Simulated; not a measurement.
A nudged elastic band was laid between two geometries of GaH$_{6}$NOSi (10 atoms, charge 0, multiplicity 1).

All numbers below come from RKS r2SCAN-D4/def2-SVP.

| Property | Result |
| --- | --- |
| movable images | 9 |
| climbing image | yes |
| spring | 5.0 eV/Å² |
| optimiser | quadratic models (default) |
| start path | through a guess of the saddle point |
| force threshold | 0.05 eV/Å |
| iteration limit | 35 |
| end points | relaxed |

First end point:

```xyz
10
Properties=species:S:1:pos:R:3
N -1.226 1.567 -1.578
Ga 0.199 0.631 -1.010
O -0.164 -0.277 0.489
Si 0.567 -1.300 1.558
H -1.247 2.147 -2.408
H -2.116 1.557 -1.092
H 1.592 0.566 -1.673
H -0.233 -2.554 1.702
H 1.948 -1.678 1.109
H 0.680 -0.659 2.904
```

Last end point:

```xyz
10
Properties=species:S:1:pos:R:3
N -1.041 1.020 -1.084
Ga 0.561 0.420 -0.457
O 0.351 0.146 1.485
Si 0.349 -1.714 1.227
H -1.104 1.255 -2.071
H -1.874 0.503 -0.813
H 1.974 0.967 -0.772
H -1.109 -1.667 0.764
H 0.812 -1.373 -0.326
H 1.080 0.443 2.047
```

**Question.** What changes between the two ends?

**Answer.** Bonds broken: Si4–H10. Bonds formed: O3–H10.

**Question.** Give the energies along the band, and the barrier.

**Answer.** It converged. The highest image is number 7 of 0 to 10, 3.25 eV above the first end and 1.54 eV above the last; the last end lies 1.71 eV above the first. Neighbouring images differ by up to 2.0 eV, so the band resolves the path poorly. A vibrational analysis at the climbing image gives one clearly imaginary mode, 1434i cm⁻¹, and a faint second one (33i cm⁻¹) that may be numerical noise or a soft torsion: probably a first-order saddle point. The orbitals stay closed-shell, which can raise the energy where a bond breaks towards radicals; this wasn't checked here.

| image | path coordinate (Å) | energy (eV) | Si4–H10 (Å) | O3–H10 (Å) |
| --- | --- | --- | --- | --- |
| 0 | 0.00 | 0.00 | 1.50 | 2.59 |
| 1 | 0.66 | 0.00 | 1.50 | 2.60 |
| 2 | 1.32 | 0.01 | 1.50 | 2.60 |
| 3 | 1.98 | 0.02 | 1.50 | 2.60 |
| 4 | 2.65 | 0.02 | 1.50 | 2.61 |
| 5 | 3.31 | 0.09 | 1.49 | 2.51 |
| 6 | 3.97 | 1.22 | 1.48 | 1.96 |
| 7 | 4.64 | 3.25 | 1.63 | 1.26 |
| 8 | 5.53 | 2.41 | 2.34 | 0.97 |
| 9 | 6.42 | 2.10 | 2.43 | 0.97 |
| 10 | 7.31 | 1.71 | 2.42 | 0.97 |

**Question.** What is the geometry of the highest image?

**Answer.** 
```xyz
10
Properties=species:S:1:pos:R:3
N -1.100 1.123 -1.483
Ga 0.482 1.048 -0.633
O 0.378 0.128 0.938
Si 0.511 -1.612 1.599
H -1.256 1.568 -2.381
H -1.947 0.703 -1.116
H 1.819 1.682 -1.066
H -0.903 -2.008 1.947
H 0.783 -2.467 0.381
H 1.233 -0.164 1.813
```

The band took 21 iterations and roughly 26 core-minutes.

The run took 13 min on 2 threads of Arm Neoverse V1, on a shared host, peak memory 0.18 GiB.
